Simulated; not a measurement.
Input for the program: R-CCSD(T)/cc-pV(T+d)Z on C4H6S (SMILES C=CSC=C). Files ending in .json are basis or fitting sets from the Basis Set Exchange.

Input:
```yaml
crystal:
  periodic: [false, false, false]
  atoms:
    - {symbol: C, position_ang: [-1.60921580, 0.54310359, 0.32958584]}
    - {symbol: C, position_ang: [-1.39642915, -0.19796920, -0.75328558]}
    - {symbol: S, position_ang: [-0.06355891, -1.25548227, -1.18197892]}
    - {symbol: C, position_ang: [1.34527961, -0.81229673, -0.23463780]}
    - {symbol: C, position_ang: [1.65273520, 0.31642228, 0.39666302]}
    - {symbol: H, position_ang: [-2.53479302, 1.09559780, 0.42193523]}
    - {symbol: H, position_ang: [-0.90891687, 0.61045866, 1.14746484]}
    - {symbol: H, position_ang: [-2.14961628, -0.24541657, -1.53280646]}
    - {symbol: H, position_ang: [2.05446394, -1.63324956, -0.25115732]}
    - {symbol: H, position_ang: [0.99925395, 1.17427671, 0.42709625]}
    - {symbol: H, position_ang: [2.61079732, 0.40455528, 0.89146239]}
basis:
  gaussian:
    orbitals: cc-pV_T+d_Z.json
magnetization: {spin_polarized: false}
correlation: {method: ccsd_t, electrons: outside_noble_gas}
scf: {lower_state_search: off}
```

Output:

```
WARN dft: RAYON_NUM_THREADS=6 ignored (pool sized by the plan → 6); use --threads N
Functional definition: HF
these checks for a lower state are left out or cut short: stability, starts, cluster_reference, orbital_swaps, neighbouring_geometries, increment
integrals: 1.45 GiB planned
1390 factors; integrals over basis functions are off by at most 8.9e-4 eV
mean field: 0.86 GiB planned
mean field evaluation 1: about -15030.6383 eV, gradient 3.4e1 eV
mean field evaluation 2: about -15030.9930 eV, gradient 3.4e1 eV
mean field evaluation 4: about -15034.4467 eV, gradient 4.3e0 eV
mean field evaluation 8: about -15034.5324 eV, gradient 3.5e-1 eV
mean field evaluation 16: about -15034.5335 eV, gradient 2.9e-6 eV
mean field -15034.53351618 eV, -552.5089159468 hartree, gradient 2.9e-6 eV, S^2 0.000000; 0 other end points of the search recorded, 0 dependent functions left out
9 core orbitals not correlated
reference -15034.53351618 eV, -552.5089159468 hartree; 14, 14 occupied and 220, 220 virtual orbitals, 1390 factors
second order -22.48477467 eV of doubles, -0.00000000 eV of singles
coupled cluster: 4.83 GiB planned
cycle   1  -22.96403923 eV  change   -4.8e-1 eV  update   1.1e-1
cycle   2  -23.58279898 eV  change   -6.2e-1 eV  update   3.4e-2
cycle   3  -23.71614105 eV  change   -1.3e-1 eV  update   1.7e-2
cycle   4  -23.70922764 eV  change    6.9e-3 eV  update   4.5e-3
cycle   5  -23.70998393 eV  change   -7.6e-4 eV  update   2.1e-3
cycle   6  -23.71050305 eV  change   -5.2e-4 eV  update   5.1e-4
cycle   7  -23.71030689 eV  change    2.0e-4 eV  update   2.5e-4
cycle   8  -23.71027015 eV  change    3.7e-5 eV  update   1.1e-4
cycle   9  -23.71026935 eV  change    8.1e-7 eV  update   4.5e-5
cycle  10  -23.71024684 eV  change    2.3e-5 eV  update   1.5e-5
perturbative correction -1.18393494 eV, -0.0435088065 hartree
Total energy: -15059.42769796 eV, -553.4237602533 hartree
Checks for a lower state left out: stability, starts, cluster_reference, orbital_swaps, neighbouring_geometries, increment
```

Self-consistency was reached.

Cost: about 6 core-minutes (a rough figure).
